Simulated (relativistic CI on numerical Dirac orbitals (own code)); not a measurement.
Md⁴³⁺: q coefficients and field-shift factors

These numbers are calculated, not measured: Dirac-Coulomb-Breit CI, orbitals from a KLI potential per configuration, derivatives by finite differences, unscaled Slater integrals, QED left out (own radial code, finite nucleus).

Configurations in the expansion (outside the closed core [Ar] 3d10 4s2): 4p6 4d10 4f12, 4p6 4d9 4f13, 4p6 4d10 4f11 5s, 4p6 4d8 4f14, 4p6 4d10 4f10 5s2, 4p6 4d10 4f11 5p, 4p5 4d10 4f13, 4p6 4d10 4f11 5d. Levels of other configurations are missing.

With x = (α/α₀)² − 1 an excitation energy changes as ω = ω₀ + qx; K = 2q/ω₀ is the relative enhancement. Terms are leading LS components, so labels can repeat. The field-shift factor is F = δν/δ⟨r²⟩ for the transition from the lowest level.

Lowest level 4p6 4d10 4f12 3H_6.

```
                 Level  ω₀ (cm⁻¹)    q (cm⁻¹)       K  F (GHz/fm²)
    4p6 4d10 4f12 3F_4      14275       -1401  -0.196        0.268
    4p6 4d10 4f12 1D_2      69236        2950  0.0852         3.02
    4p6 4d10 4f12 3P_0     158079       10880   0.138         7.97
    4p6 4d10 4f12 3H_5     161120      154200    1.91         29.9
    4p6 4d10 4f12 1G_4     179018      155100    1.73         30.7
    4p6 4d10 4f12 3F_3     184037      155800    1.69         30.9
    4p6 4d10 4f12 3P_2     233144      157200    1.35         33.1
    4p6 4d10 4f12 1I_6     246916      147900     1.2         32.4
    4p6 4d10 4f12 3P_1     266825      157400    1.18         34.3
    4p6 4d10 4f12 3H_4     337637      310200    1.84         60.7
    4p6 4d10 4f12 1D_2     386388      307000    1.59         61.9
    4p6 4d10 4f12 1S_0     503886      302600     1.2         66.5
4p6 4d10 4f11 5s 5I°_8    2485776  -2.676e+06   -2.15        11100
4p6 4d10 4f11 5s 3I°_7    2506233  -2.667e+06   -2.13        11100
4p6 4d10 4f11 5s 3G°_5    2533360  -2.677e+06   -2.11        11100
4p6 4d10 4f11 5s 3F°_4    2544700  -2.671e+06    -2.1        11100
4p6 4d10 4f11 5s 3H°_6    2549221  -2.673e+06    -2.1        11100
4p6 4d10 4f11 5s 1H°_5    2562020  -2.665e+06   -2.08        11100
4p6 4d10 4f11 5s 3P°_2    2564874  -2.673e+06   -2.08        11100
4p6 4d10 4f11 5s 3D°_1    2570559  -2.671e+06   -2.08        11100
4p6 4d10 4f11 5s 3D°_3    2613681  -2.666e+06   -2.04        11100
4p6 4d10 4f11 5s 3D°_2    2620856  -2.662e+06   -2.03        11100
4p6 4d10 4f11 5s 3F°_4    2640333  -2.659e+06   -2.01        11100
```

At this charge energies of transitions that change n are usually good to better than 1 %, and those within a shell (Δn = 0) to a few per cent.
